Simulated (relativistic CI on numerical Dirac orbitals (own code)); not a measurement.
# Inner-shell lines of Nd39+

Calculated at this level of theory: Dirac-Coulomb-Breit CI, orbitals from a KLI potential per configuration, a model potential for QED, unscaled Slater integrals (own radial code, finite nucleus).

CI space (outside the closed core 1s2 2s2 3s2 3p6): 2p6 3d3, 2p5 3d4, 2p5 3d3 4s. Levels of other configurations are missing.

The table holds the strongest lines. The upper levels have an inner-shell vacancy. Auger decay, open to those above the ionisation limit, is not computed, and radiative decays to configurations outside the model are missing too. Absolute energies can be off by a few tenths of a per cent, so close lines can change order. LS names give the leading component, which can be well under half, for lower levels too. Brackets number the levels in order of energy.

```tsv
E (eV)	Upper	Lower	A (s⁻¹)	gA (s⁻¹)
5448.9	2p5 3d4 2G°_9/2 [127]	2p6 3d3 2G_9/2 [16]	5.54e+14	5.54e+15
5449.6	2p5 3d4 2F°_7/2 [118]	2p6 3d3 2F_7/2 [15]	4.24e+14	3.39e+15
5450.4	2p5 3d4 2D°_5/2 [134]	2p6 3d3 2D_5/2 [19]	6.28e+14	3.77e+15
5451.3	2p5 3d4 2H°_11/2 [110]	2p6 3d3 2H_11/2 [12]	7.63e+14	9.16e+15
5454.0	2p5 3d4 2G°_7/2 [78]	2p6 3d3 4F_7/2 [4]	7.01e+14	5.61e+15
5454.3	2p5 3d4 2H°_9/2 [105]	2p6 3d3 4F_9/2 [9]	6.66e+14	6.66e+15
5454.3	2p5 3d4 4G°_9/2 [81]	2p6 3d3 2G_9/2 [5]	6.02e+14	6.02e+15
5456.5	2p5 3d4 4D°_5/2 [83]	2p6 3d3 4F_7/2 [4]	6.21e+14	3.72e+15
5457.7	2p5 3d4 2F°_5/2 [121]	2p6 3d3 2D_5/2 [13]	6.93e+14	4.16e+15
5458.0	2p5 3d4 4D°_7/2 [89]	2p6 3d3 2G_9/2 [5]	3.92e+14	3.13e+15
5461.1	2p5 3d4 2G°_7/2 [114]	2p6 3d3 4F_9/2 [9]	6.47e+14	5.17e+15
5463.9	2p5 3d4 2G°_9/2 [124]	2p6 3d3 2H_11/2 [12]	8.64e+14	8.64e+15
5465.5	2p5 3d4 2F°_7/2 [132]	2p6 3d3 2G_9/2 [16]	9.21e+14	7.37e+15
5928.0	2p5 3d4 2H°_9/2 [141]	2p6 3d3 2G_9/2 [5]	3.42e+14	3.42e+15
5936.8	2p5 3d4 4F°_9/2 [179]	2p6 3d3 2G_9/2 [16]	3.97e+14	3.97e+15
5937.7	2p5 3d4 2H°_11/2 [163]	2p6 3d3 2H_11/2 [12]	5.80e+14	6.96e+15
5939.8	2p5 3d4 2H°_11/2 [182]	2p6 3d3 2G_9/2 [16]	4.98e+14	5.98e+15
5940.8	2p5 3d4 2F°_7/2 [196]	2p6 3d3 2D_5/2 [19]	4.20e+14	3.36e+15
5942.3	2p5 3d4 2F°_7/2 [183]	2p6 3d3 2G_9/2 [16]	4.11e+14	3.29e+15
5944.4	2p5 3d4 4D°_7/2 [148]	2p6 3d3 2G_9/2 [5]	4.45e+14	3.56e+15
```

Time and hardware: the calculation behind this took 1.3 s on one thread (processor not recorded).
